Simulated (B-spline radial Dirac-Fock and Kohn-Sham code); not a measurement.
**Compton profile of Hs⁶³⁺**

System: hassium as Hs⁶³⁺, 1s2 2s2 2p6 3s2 3p6 3d10 4s2 4p6 4d9 (predicted ground configuration).

Input file task.json (cfg lists n, l and occupation; rrms is the nuclear radius in fm):

```json
{"items": [{
  "Z": 108,
  "q": 63,
  "cfg": [[1, 0, 2], [2, 0, 2], [2, 1, 6], [3, 0, 2], [3, 1, 6], [3, 2, 10], [4, 0, 2], [4, 1, 6], [4, 2, 9]],
  "A": 269,
  "rrms": 5.9666,
  "do": ["scatter"],
  "s": [0.0, 0.05, 0.1, 0.15, 0.2, 0.25, 0.3, 0.35, 0.4, 0.45, 0.5, 0.6, 0.7, 0.8, 0.9, 1.0, 1.1, 1.2, 1.4, 1.6, 1.8, 2.0, 2.5, 3.0, 3.5, 4.0, 5.0, 6.0],
  "pz": [0, 0.1, 0.2, 0.3, 0.4, 0.5, 0.6, 0.8, 1.0, 1.2, 1.4, 1.6, 1.8, 2.0, 2.5, 3.0, 4.0, 5.0, 7.0, 10.0, 15.0, 20.0, 30.0, 40.0, 60.0, 100.0],
  "hv_scatter": [1000, 5000, 8047.8, 30000, 100000, 200000, 500000, 1000000]
}]}
```

Run with: `python xray_run.py task.json out`

Calculated with a radial atomic solver, using the impulse approximation on Dirac-Fock orbitals of the configuration average with a finite nucleus. pz is in atomic units of momentum; subshell profiles are per electron, for a selection of subshells; open shells are spread over both j values by their weights.

```tsv
pz	J total	J 2p3/2	J 3s1/2	J 3p1/2	J 4d5/2
0	1.432	0.0126	0.0448	0.0259	0.0414
0.8	1.428	0.0126	0.0445	0.0259	0.0414
1	1.425	0.0126	0.0444	0.0259	0.0414
1.2	1.422	0.0126	0.0442	0.0259	0.0414
1.4	1.419	0.0126	0.0440	0.0259	0.0414
1.6	1.415	0.0126	0.0437	0.0259	0.0414
1.8	1.410	0.0126	0.0434	0.0259	0.0414
2	1.405	0.0126	0.0431	0.0259	0.0413
2.5	1.389	0.0126	0.0421	0.0258	0.0413
3	1.369	0.0126	0.0410	0.0258	0.0413
4	1.317	0.0126	0.0383	0.0257	0.0410
5	1.250	0.0126	0.0351	0.0256	0.0402
7	1.076	0.0126	0.0278	0.0248	0.0359
10	0.7923	0.0125	0.0173	0.0224	0.0232
15	0.4769	0.0120	0.00650	0.0155	0.00587
20	0.3235	0.0110	0.00362	0.00844	0.00262
30	0.1593	0.00811	0.00315	0.00174	0.00195
40	0.08291	0.00514	0.00163	0.000908	0.000754
60	0.02864	0.00168	0.000203	0.000736	8.13e-05
100	0.007403	0.000183	9.73e-05	0.000190	2.01e-06
```

J(0) = 1.432. The 4d5/2 subshell gives the largest part, 16 %.

Mean momentum ⟨p⟩ by subshell (a.u.): 1s1/2 159, 2s1/2 56.1, 2p1/2 71.7, 2p3/2 50.1, 3s1/2 26.9, 3p1/2 31.9, 3p3/2 25.6, 3d3/2 30.5, 3d5/2 29.0, 4s1/2 15.7, 4p1/2 17.7, 4p3/2 15.4, 4d3/2 17.4, 4d5/2 16.8.
